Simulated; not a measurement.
`C[N](C)[Cd][SH]` + CH₃SH → `C[S][Cd][N](C)C` + H₂S  (ligand exchange at a Cd–S bond)

Program: an electronic-structure code. Geometries: PBE0-D4/def2-TZVP. ΔE: electronic, gas phase. CCSD(T)/CBS is the MP2 limit (def2-TZVPP, def2-QZVPP) plus CCSD(T) − MP2 in def2-TZVPP, frozen cores. This one scheme is used for every species. DFT in def2-TZVPP. def2 core potentials past Kr. For Cd outer-core shells are correlated without core-valence functions, which leaves a few kJ/mol of doubt a bond. One conformer a species, not always the lowest.

**Question.** Is it downhill or uphill in electronic energy at CCSD(T)/CBS, and by how much? (Best estimate.)

**Answer.** The calculation gave: Uphill: ΔE = +3.1 kcal/mol.

**Question.** What do these levels give: PBE-D4, r2SCAN-D4, ωB97X-V, ωB97M-V, PBE0, HF/def2-TZVPP, MP2/def2-TZVPP, CCSD/def2-TZVPP, CCSD(T)/def2-TZVPP, MP2/def2-QZVPP, SCS-MP2/def2-QZVPP, HF/CBS(def2)? (An estimate is asked.)

**Answer.** The program gave: PBE-D4 2.6, r2SCAN-D4 3.0, ωB97X-V 3.6, ωB97M-V 3.5, PBE0 3.7, HF/def2-TZVPP 4.9, MP2/def2-TZVPP 2.8, CCSD/def2-TZVPP 3.4, CCSD(T)/def2-TZVPP 3.0, MP2/def2-QZVPP 2.8, SCS-MP2/def2-QZVPP 3.1, HF/CBS(def2) 4.9 kcal/mol.

Largest T1 diagnostic among the species: 0.014.

The D4 term adds −0.8 kcal/mol with B3LYP and −0.5 kcal/mol with PBE0; it sums over pairs of atoms, weighted by their polarisabilities, and B3LYP, whose exchange is more repulsive, gets the larger term. In def2-TZVPP, CCSD(T) changes the Hartree–Fock value by −1.8 kcal/mol (the triples alone add −0.4 kcal/mol) and MP2 changes it by −2.1 kcal/mol.

B3LYP here is the variant with VWN-RPA as its local correlation; programs differ in this.

Wall times of runs on species here (3 to 15 atoms): B97M-V/def2-TZVPP single point (3 runs), 0.55 to 5.5 s each on 2 to 4 threads, plus one NVIDIA H100 GPU for one of the runs; PBE0-D4/def2-TZVP relaxation (4 runs), 0.6 to 52 s each on 2 to 4 threads, plus one NVIDIA H100 GPU for 2 of the runs. They ran on AMD EPYC 7R13 or Intel Xeon 6975P-C (where recorded). Some hosts and some GPUs were shared with other jobs. The program was a development build.
